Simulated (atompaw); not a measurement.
PBE PAW (atompaw) dataset for Ga (Z = 31), scalar-relativistic all-electron reference.

atompaw 4.2.0.5 was run on this input:

```
Ga 31
GGA-PBE scalarrelativistic loggrid 1500 logderivrange -3 5 201
4 4 3 0 0 0
4 1 1
0 0 0
c
c
c
v
c
c
v
c
1
3.00 2.30 2.65 2.75
y
1.45
n
y
0.8
n
custom rrkj vanderbiltortho sinc
2 0 troulliermartins
3.00
3.00
3.00
3.00
PWSCFOUT
UPFDX 0.0125d0 UPFXMIN -7.d0 UPFZMESH 31.d0
END
```

Command:

```bash
atompaw < Ga.input > Ga.log
```

The program printed (summary file):

```
Completed calculations for Ga (AE)

 Exchange-correlation type: GGA, Perdew-Burke-Ernzerhof

 Radial integration grid is logarithmic
 r0 =   2.7104631E-04 h =   8.4024356E-03   n =      1500 rmax =   8.0000000E+01

 Scalar relativistic calculation

 AEatom converged in  44 iterations
   nz     =  31.00
   delta  =       1.467274956419E-15

 All Electron Orbital energies:
  n  l      occupancy      energy
  1  0      2.0000000E+00 -7.5188853E+02
  2  0      2.0000000E+00 -9.2779179E+01
  3  0      2.0000000E+00 -1.0887057E+01
  4  0      2.0000000E+00 -6.5771896E-01
  2  1      6.0000000E+00 -8.0762989E+01
  3  1      6.0000000E+00 -7.2660233E+00
  4  1      1.0000000E+00 -1.8956760E-01
  3  2      1.0000000E+01 -1.4078300E+00

 Total energy
   Total                    :    -3887.87566036111320

 ---
 Completed calculations for Ga (SC)

 Exchange-correlation type: GGA, Perdew-Burke-Ernzerhof

 Radial integration grid is logarithmic
 r0 =   2.7104631E-04 h =   8.4024356E-03   n =      1500 rmax =   8.0000000E+01

 Scalar relativistic calculation

 SCatom converged in   4 iterations
   nz     =  31.00
   delta  =       5.222607281050E-17

 Valence Electron Orbital energies:
  n  l      occupancy      energy
   4  0      2.0000000E+00 -6.5771896E-01
   4  1      1.0000000E+00 -1.8956760E-01

 Total energy
   Total                    :    -3887.87566036633825
   Valence                  :     -153.26059149993668

 PAW parameters:
       lmax =            1
         rc =    3.0191954431991026
        irc =         1110
   rc_shape =    2.3073155593767201
    rc_vloc =    2.6616381900736852
    rc_core =    2.7526247254948344
   Vloc: Norm-conserving Troullier-Martins with l= 2;e=   0.0000E+00
   Projector type: RRKJ pseudization + Vanderbilt ortho.
   Sinc^2 compensation charge shape zeroed at   2.3073E+00

 Number of basis functions     4
 No.   n  nodes  l      Energy         Cp coeff         Occ
  1    4    3    0   -0.6577190E+00 -0.9495919E+01  0.2000000E+01
  2  999    4    0    0.1450000E+01 -0.2512859E+01  0.0000000E+00
  3    4    2    1   -0.1895676E+00 -0.3370565E+02  0.1000000E+01
  4  999    3    1    0.8000000E+00 -0.1706382E-02  0.0000000E+00

 Eigenvalues of overlap operator (in the basis of projectors):
    1        5.50567047E-04
    2        2.68605045E-01
    3        7.24103508E+00
    4        7.14144077E+01

 Orbital leakage outside PAW augmentation regions
   orb  is_core?  %out_of_sphere
   1 0    T          -0.00
   2 0    T           0.00
   3 0    T           0.00
   4 0    F          20.39
   2 1    T           0.00
   3 1    T           0.00
   4 1    F          53.11
   3 2    T           0.20

 Summary of PAW energies
   Total valence energy     :   -153.26059366409316
   Smooth energy            :      0.83930574244019
   One center               :   -154.09989940653335
   Smooth kinetic           :      1.77472908874236
   Vloc energy              :     -1.36759670043524
   Smooth exch-corr         :     -2.17230171401130
   One-center xc            :   -148.76333977264392
```

The run took about 10 s on one core of a shared server CPU.
